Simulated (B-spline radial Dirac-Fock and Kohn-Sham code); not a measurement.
Calculated with a B-spline atomic structure program, using ΔSCF Dirac-Fock with Breit, self-energy and vacuum polarisation, finite nucleus, configuration average. Correlation and solid-state effects are left out.

Question: An atom or ion in its tabulated ground configuration has these computed binding energies (the last is its least bound level). Which is it?

```csv
level,binding energy (eV)
K,134653.9
L3,22528.3
M1,9548.4
M2,9152.5
M3,7956.1
N1,4390.9
"N4,5",3503.0
```

Answer: Bk⁵⁶⁺: Z = 97 with 41 electrons, [Kr] 4d5. The hydrogen-like estimate √(E/Ry) = 99.5 for the K level lies 2.5 above Z (screening lowers it, relativity raises it); the outermost level, at 3503.0 eV, points to the charge.

Question: Identify the element and charge state from the binding energies below (tabulated ground configuration; the least bound level is included).

| level | binding energy (eV) |
| --- | --- |
| 2p3/2 | 19647.9 |
| 3p1/2 | 7379.2 |
| 3p3/2 | 6434.5 |
| 3d5/2 | 5669.3 |
| 4p1/2 | 3142.5 |
| 4d3/2 | 2586.1 |
| 4f | 2218.1 |

Answer: Np⁴⁵⁺: Z = 93 with 48 electrons, [Kr] 4d10 4f2.
